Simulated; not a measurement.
Gas-phase electronic energies from the program, PBE0-D4/def2-TZVP geometries. CCSD(T)/CBS adds triple-zeta CCSD(T) − MP2 to the extrapolated MP2 energy (def2 sets, frozen cores). DFT in def2-TZVPP. Elements past krypton have def2 core potentials. For Hf outer-core shells are correlated without core-valence functions, which leaves a few kJ/mol of doubt a bond.

Consider the redistribution: `[CH3][Hf]([F])([F])[F]` + `FC(F)(F)C1=CC(C(F)(F)F)=[O+][B-](Cl)(Cl)O1` → `[F][Hf]([F])([F])[Cl]` + `C[B-]1(Cl)OC(C(F)(F)F)=CC(C(F)(F)F)=[O+]1`.

`[CH3][Hf]([F])([F])[F]`:

Cartesian coordinates in Å:
```
C -0.677 0.724 0.585
Hf 0.618 -0.661 -0.534
F 0.348 -0.270 -2.375
F 2.397 -0.301 0.034
F 0.047 -2.415 -0.071
H -1.730 0.590 0.315
H -0.413 1.768 0.381
H -0.589 0.565 1.665
```

`FC(F)(F)C1=CC(C(F)(F)F)=[O+][B-](Cl)(Cl)O1`:

Z-matrix (Å, degrees):
```
C
F 1 1.330
F 1 1.327 2 108.6
F 1 1.325 2 108.7 3 -118.4
C 1 1.529 2 110.8 3 120.7
C 5 1.382 1 121.7 2 -2.8
O 5 1.266 1 113.6 2 179.1
C 6 1.382 5 115.5 1 -172.4
H 6 1.076 5 122.1 1 1.8
B 7 1.515 5 122.0 1 -173.5
O 8 1.266 6 124.6 5 -5.6
C 8 1.529 6 121.7 5 172.3
Cl 10 1.810 7 107.6 5 96.1
Cl 10 1.793 7 108.7 5 -137.2
F 12 1.325 8 109.9 6 123.0
F 12 1.330 8 110.8 6 2.9
F 12 1.327 8 109.8 6 -117.1
```

`[F][Hf]([F])([F])[Cl]`:

Cartesian coordinates in Å:
```
F -1.110 0.193 -1.554
Hf -0.003 0.074 -0.025
F 1.733 0.669 -0.481
F -0.700 1.200 1.324
Cl 0.080 -2.136 0.736
```

`C[B-]1(Cl)OC(C(F)(F)F)=CC(C(F)(F)F)=[O+]1`:

Cartesian coordinates in Å:
```
C -2.407 0.236 1.539
B -0.897 -0.077 1.247
Cl 0.101 -0.679 2.667
O -0.174 1.165 0.713
C 0.801 1.056 -0.085
C 1.554 2.365 -0.326
F 2.587 2.178 -1.142
F 0.738 3.259 -0.876
F 2.004 2.849 0.823
C 1.145 -0.108 -0.748
C 0.240 -1.147 -0.625
C 0.340 -2.401 -1.494
F 0.391 -3.483 -0.729
F 1.430 -2.369 -2.256
F -0.724 -2.487 -2.286
O -0.760 -1.138 0.148
H -2.923 -0.656 1.901
H -2.929 0.588 0.644
H -2.500 1.005 2.308
H 1.982 -0.156 -1.423
```

Question: Is it downhill or uphill in electronic energy at CCSD(T)/CBS, and by how much? (Estimate.)

Answer: Computed: Downhill: ΔE = -32.2 kcal/mol.

Question: What do these levels give: LDA (SPW92), PBE-D4, BHLYP-D4, PBE, r2SCAN0, BHLYP, MP2/def2-SVP, CCSD/def2-SVP, CCSD(T)/def2-SVP, CCSD/def2-TZVPP, SCS-MP2/def2-QZVPP, CCSD/CBS(def2)? (Best estimate.)

Answer: Computed: LDA (SPW92) -30.3, PBE-D4 -30.4, BHLYP-D4 -33.5, PBE -30.4, r2SCAN0 -32.9, BHLYP -33.6, MP2/def2-SVP -32.4, CCSD/def2-SVP -32.3, CCSD(T)/def2-SVP -32.4, CCSD/def2-TZVPP -32.7, SCS-MP2/def2-QZVPP -32.7, CCSD/CBS(def2) -32.3 kcal/mol.

Largest T1 diagnostic among the species: 0.016.

From BLYP to BHLYP (50 % exact exchange), in def2-TZVPP and without D4, ΔE moves by −2.6 kcal/mol. Leaving LDA and LC-ωPBE aside and taking each functional with its dispersion term where it has one, the values spread over 3.0 kcal/mol, from BHLYP-D4 to PBE-D4. In def2-TZVPP, CCSD(T) changes the Hartree–Fock value by +3.0 kcal/mol (the triples alone add +0.1 kcal/mol) and MP2 changes it by +2.8 kcal/mol.

Wall times of runs on species here (5 to 20 atoms): BHLYP-D4/def2-TZVPP single point (4 runs), 1.8 to 32 s each on 4 to 11 threads, plus one NVIDIA H100 GPU for 2 of the runs; PBE0-D4/def2-TZVPP single point (4 runs), 1.6 to 18 s each on 4 to 11 threads, plus one NVIDIA H100 GPU for 2 of the runs; LC-wPBE/def2-TZVPP single point (4 runs), 1.4 to 7.5 s each on 4 to 11 threads, plus one NVIDIA H100 GPU for 2 of the runs; MP2/def2-QZVPP single point (4 runs), 5.5 to 11 s each on 4 to 11 threads, plus one NVIDIA H100 GPU for 2 of the runs; PBE0-D4/def2-TZVP relaxation (4 runs), 8.5 to 51 s each on 4 to 11 threads, plus one NVIDIA H100 GPU for 2 of the runs; CCSD(T)/def2-TZVPP single point (4 runs), 70 s to 2.3 min each on 4 to 11 threads, plus one NVIDIA H100 GPU for 2 of the runs. They ran on AMD EPYC 7R13 or Arm Neoverse V2. The hosts were shared, so the times are rough. The program was a development build.
